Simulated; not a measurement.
Reactions of CH₆Se₂Si (`C[Se][Se][SiH3]`).

Calculated with an electronic-structure code (gas phase, PBE0-D4/def2-TZVP geometries, no zero-point term in ΔE). CCSD(T)/CBS adds triple-zeta CCSD(T) − MP2 to the extrapolated MP2 energy (def2 sets, frozen cores). This one scheme is used for every species. DFT in def2-TZVPP. For Se outer-core shells are correlated without core-valence functions, which leaves a few kJ/mol of doubt a bond. Scalar relativity is left out up to krypton. One conformer a species, not always the lowest.

```json
{"reaction": "`C[Se][Se][SiH3]` + `C=N` → `C[Se]C=N` + `[SiH3][SeH]`", "CCSD(T)/CBS(def2) (kJ/mol)": "38"}
{"reaction": "`C[Se][Se][SiH3]` + `BCl` → `[SiH3][Se]BCl` + `C[SeH]`", "CCSD(T)/CBS(def2) (kJ/mol)": "?"}
{"reaction": "`C[Se][Se][SiH3]` + `BN` → `NB[Se][SiH3]` + `C[SeH]`", "CCSD(T)/CBS(def2) (kJ/mol)": "?"}
{"reaction": "`C[Se][Se][SiH3]` + `CBF` → `C[Se]B(C)F` + `[SiH3][SeH]`", "CCSD(T)/CBS(def2) (kJ/mol)": "-52"}
{"reaction": "`C[Se][Se][SiH3]` + `C#C` → `C#C[Se][SiH3]` + `C[SeH]`", "CCSD(T)/CBS(def2) (kJ/mol)": "59"}
{"reaction": "`C[Se][Se][SiH3]` + `B1CO1` → `C[Se]B1CO1` + `[SiH3][SeH]`", "CCSD(T)/CBS(def2) (kJ/mol)": "-45"}
{"reaction": "`C[Se][Se][SiH3]` + CH₄ → `C[Se][SiH3]` + `C[SeH]`", "CCSD(T)/CBS(def2) (kJ/mol)": "75"}
```

Question: Fill in the missing values. (An estimate is asked.)

Answer: the program gave: `C[Se][Se][SiH3]` + `BCl` → `[SiH3][Se]BCl` + `C[SeH]`: -57.2 kJ/mol; `C[Se][Se][SiH3]` + `BN` → `NB[Se][SiH3]` + `C[SeH]`: -40.7 kJ/mol.

Largest T1 diagnostic: 0.016, for `B1CO1`.

Wall-clock times of runs on species here (4 to 11 atoms): PBE0-D4/def2-TZVPP single point (17 runs), 0.25 to 7 s each; CCSD(T)/def2-TZVPP single point (17 runs), 0.55 s to 8.1 min each; PBE0-D4/def2-TZVP relaxation (17 runs), 0.85 s to 1.7 min each; PBE0-D4/def2-TZVP vibrational analysis (14 runs), 1.7 s to 5.4 min each. They ran on 2 to 4 threads of various AMD EPYC and Arm Neoverse processors (where recorded). Some hosts were shared, so the times are rough. The program was a development build.
